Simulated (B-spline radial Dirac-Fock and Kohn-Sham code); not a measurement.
## Photoelectron lines of Bk³⁺ at 321 eV

System: berkelium as Bk³⁺ in the configuration [Rn] 5f8.

Model: independent-particle photoionisation in a Dirac-Hartree-Slater potential with a Latter tail, all multipoles, thresholds from Dirac-Fock ΔSCF. Program: an atomic code on a B-spline grid. The asymmetry parameter β is from the dipole term alone. Kinetic energies are from the vacuum level. Open shells are spread statistically over j, without multiplet splitting.

```tsv
subshell	electrons	binding (eV)	kinetic (eV)	σ (kb)	β
O3 (5p3/2)	4	286.1	34.94	?	?
O4 (5d3/2)	4	170.4	150.6	96.7	-0.22
O5 (5d5/2)	6	158.7	162.3	157	-0.63
O6 (5f5/2)	3.43	37.15	283.8	72.8	-0.47
O7 (5f7/2)	4.57	35.58	285.4	107	-0.36
P1 (6s)	2	91.42	229.6	20.0	0.62
P2 (6p1/2)	2	66.06	254.9	17.5	0.16
P3 (6p3/2)	4	52.39	268.6	49.2	-0.01
```

Q: What are σ and β for O3 (5p3/2)?

A: σ = 249 kb, the largest of all subshells and 32 % of the total, and β = -0.68.

Run: 8.8 s of CPU time on 1 thread of Neoverse-V1 (shared host), peak memory 0.48 GiB.

Values without a named source are computed, but for edge energies of neutral atoms, which are taken from tables.
